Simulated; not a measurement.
```yaml
crystal:
  periodic: [false, false, false]
  atoms:
    - {symbol: Al, position_ang: [1.412526, 1.345523, -0.220601]}
    - {symbol: H, position_ang: [2.214221, 1.585448, 1.190983]}
    - {symbol: H, position_ang: [1.283608, 2.339467, -1.431975]}
    - {symbol: C, position_ang: [0.225224, -0.277809, -0.228907]}
    - {symbol: C, position_ang: [-0.896746, -0.059122, -1.140204]}
    - {symbol: C, position_ang: [-0.329042, -0.613455, 1.261878]}
    - {symbol: H, position_ang: [0.920809, -1.063819, -0.565424]}
    - {symbol: H, position_ang: [-0.568128, -0.070649, -2.167611]}
    - {symbol: H, position_ang: [-1.792266, 0.531434, -0.879532]}
    - {symbol: H, position_ang: [-1.470961, -1.140239, -1.307184]}
    - {symbol: H, position_ang: [-0.770620, -1.678147, 1.346394]}
    - {symbol: H, position_ang: [0.600526, -0.834826, 2.043335]}
    - {symbol: H, position_ang: [-0.911882, -0.024750, 1.621171]}
basis:
  gaussian: {orbitals: "6-31G*"}
total_charge: 1
magnetization: {spin_polarized: true, initial_magnetization: 1}
hamiltonian: {xc: {name: HF}}
correlation: {method: mp2, electrons: outside_noble_gas}
scf: {lower_state_search: light}
```

```sh
$ dft run in.yaml --threads 4 --pin off --events-out ev --progress --plain --max-ram 3916MiB
```

Shortened log:

```
Functional definition: HF
887 factors; integrals over basis functions are off by at most 6.3e-4 eV
mean field evaluation 1: about -9800.1256 eV, gradient 2.8e1 eV
mean field evaluation 2: about -9800.1814 eV, gradient 2.8e1 eV
mean field evaluation 4: about -9805.1087 eV, gradient 3.0e0 eV
mean field evaluation 8: about -9805.3681 eV, gradient 4.5e-1 eV
mean field evaluation 16: about -9797.0797 eV, gradient 3.2e1 eV
mean field -9805.37890818 eV, -360.3410285509 hartree, gradient 8.8e-6 eV, S^2 0.767365; 1 other end points of the search recorded, 0 dependent functions left out
8 core orbitals not correlated: weight in the atoms' cores, before any rotation towards them, 1.000 or more for the frozen orbitals, at most 0.000 for the correlated occupied ones
reference -9805.37890818 eV, -360.3410285509 hartree; 12, 11 occupied and 62, 63 virtual orbitals, 887 factors
second order -11.75002959 eV of doubles, -0.00000000 eV of singles
Total energy: -9817.12893776 eV, -360.7728341738 hartree
```

Hardware: 4 threads of Intel Xeon 6975P-C on a shared host. Wall time 0.4 s.

The 6-31G sets use Cartesian d functions. Correlated methods freeze 8 core orbitals.
